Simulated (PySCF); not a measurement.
Bonds: In1-C2, In1-C3, In1-N4, In1-N10, N4-C5, N4-In7, C5-S6, In7-C8, In7-C9, In7-N10, N10-C11, C11-S12. C2 carries H13, H14, H15; C3 carries H16, H17, H18; C8 carries H19, H20, H21; C9 carries H22, H23, H24.

PySCF calculation with shieldings: GIAO B3LYP/pcSseg-1 (def2-TZVP on In) and structure optimised with PBE0-D3(BJ)/def2-SVP; one averaged value for each set of equivalent atoms, scalar relativity only through the core potential, gas phase, one computed conformer.

Shifts are taken against calculated references (same method and geometry level): ¹³C, ¹H vs TMS; ¹⁵N vs NH3; CS2 for ³³S.

```csv
atoms,nucleus,count,δ (ppm)
C5/C11,¹³C,2,168.1
C2/C3/C8/C9,¹³C,4,-4.6
H13/H14/H15/H16/H17/H18/H19/H20/H21/H22/H23/H24,¹H,12,?
N4/N10,¹⁵N,2,162.6
S6/S12,³³S,2,?
```

Complete the table.

## Answers


- H13/H14/H15/H16/H17/H18/H19/H20/H21/H22/H23/H24: 0.34 ppm, hydrogen on a carbon bonded to In
- S6/S12: -221 ppm, sulfur bonded to C

In is described by an effective core potential, so it has no shielding of its own here; spin–orbit effects on the atoms bonded to it, which can be large, are absent, and the values of these neighbours are rough. Shifts are as computed, not scaled to solution data. Of 1328 compounds with measured shifts, 309 miss one by over three times the rms of a fit or turn the order of signals round; such compounds aren't used in these exercises. Signals without a measured value on file couldn't be tested in this way. Experimental scales use liquid or dissolved standards, which lie at an offset from isolated NH3 (liquid NH3: subtract about 20 ppm). Unscaled 15N shifts of sp2 nitrogen often come out too high even then, by a few to some tens of ppm.

Timing: the B3LYP/pcSseg-1 In:def2-TZVP NMR shielding run behind this (24 atoms in its input) needed 48 s (wall time) on 2 threads of AMD EPYC 9R45, with a peak memory of 3.1 GiB. The host was shared, so the time is rough.
